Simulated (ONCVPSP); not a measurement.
Plane-wave convergence, ONCV potential for erbium

* Element: Er (Z = 68)
* Generator: ONCVPSP 4.0.1
* Type: optimised norm-conserving Vanderbilt (ONCV)
* Functional: PBE
* Relativity: scalar-relativistic
* Frozen core: [Kr] 4d10
* Valence charge: 22
* Reference configuration: 4f12 5s2 5p6 6s1.5 6p0.5
* Partial waves: 5s+6s: rc 1.85 bohr, ncon 4, nbas 7, qcut 6.2 1/bohr, 2 projectors; 5p+6p: rc 1.95 bohr, ncon 5, nbas 10, qcut 8 1/bohr, 2 projectors; d scattering state at 0.2 Ha: rc 1.90 bohr, ncon 5, nbas 9, qcut 5.5 1/bohr, 2 projectors, debl 1 Ha; 4f: rc 0.75 bohr, ncon 4, nbas 9, qcut 20.5 1/bohr, 1 projector
* Local potential: polynomial inside 0.70 bohr (lpopt 1, dvloc0 4 Ha)
* Core correction: Teter function, fcfact 4.5, rcfact 1.55

In the d channel the program set the typed energies aside and used 0.050, 1.050 Ha.

Question: For each optimised wave give the share of its norm inside rc, the residual kinetic energy above qcut (Ha) and the cutoffs (Ha) for errors of 10, 1, 0.1 and 0.01 mHa per electron.

Answer:

| wave | norm inside rc | residual KE | 10 mHa | 1 mHa | 0.1 mHa | 0.01 mHa |
| --- | --- | --- | --- | --- | --- | --- |
| 5s | 0.911 | 1.9e-05 | 11.3 | 14.8 | 17.3 | 24.9 |
| 6s | 0.040 | 1.1e-05 | 7.9 | 13.0 | 16.4 | 19.9 |
| 5p | 0.821 | 4.7e-07 | 14.1 | 20.3 | 24.6 | 28.0 |
| 6p | 0.022 | 4.4e-08 | 3.7 | 12.8 | 19.8 | 24.5 |
| d projector 1 | 0.416 | 1.5e-05 | 7.3 | 10.0 | 12.1 | 26.3 |
| d projector 2 | 0.225 | 1.9e-05 | 8.1 | 10.7 | 13.2 | 40.6 |
| 4f | 0.554 | 2.6e-04 | 170.1 | 193.5 | 579.6 | not reached |

The occupied waves need 193 Ha and 580 Ha for 1 and 0.1 mHa. Note: ghosts flagged at negative energy: s at -308.0 eV; GHOST(+) flagged for p at 7.2 eV, d at 158.7 eV. A true bound ghost makes a file unfit for plane-wave use. Tests left out (the all-electron energies of this program are off by 10 to 40 meV for near-neutral 4f atoms).

Cost: the ONCVPSP run behind this took 7.2 s on one thread (processor not recorded).
